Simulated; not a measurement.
Isomers of CH5AlBN, relaxed with PBE0-D4/def2-TZVP; electronic energies, one conformer each and not always the lowest. Functionals use def2-TZVPP; CBS adds triple-zeta CCSD(T) − MP2 to the MP2 limit of def2-TZVPP and def2-QZVPP.

Q: Order them by energy at frozen-core CCSD(T)/CBS, lowest first. (An estimate is asked.)
A. `[NH2][Al]1[BH][CH2]1`
B. `[BH2][Al]1[CH2][NH]1`
C. `B[N]1[CH2][AlH]1`
D. `[CH3][Al]1[BH][NH]1`

A: D (0.0 kcal/mol), A (21.5 kcal/mol), C (23.8 kcal/mol), B (61.9 kcal/mol).

Q: How do MP2/CBS(def2), PBE-D4, B3LYP, B2PLYP place them (kcal/mol, against `[CH3][Al]1[BH][NH]1`)? (Best estimate.)

A: the program gave:
```
                isomer  MP2/CBS(def2)  PBE-D4  B3LYP  B2PLYP
`[NH2][Al]1[BH][CH2]1`           21.2    20.9   22.9    22.6
    `B[N]1[CH2][AlH]1`           23.1    24.6   22.4    22.5
`[BH2][Al]1[CH2][NH]1`           63.5    61.3   61.2    62.1
```

B3LYP here is the variant with VWN-RPA as its local correlation; programs differ in this.

Wall times of runs on species here (9 atoms): PBE-D4/def2-TZVPP single point (4 runs), 2.3 to 3.5 s each; PBE0-D4/def2-TZVP vibrational analysis (4 runs), 91 s to 2.1 min each. They ran on 2 threads of Arm Neoverse V1 or Arm Neoverse V2. The hosts were shared with other jobs. The program was a development build.
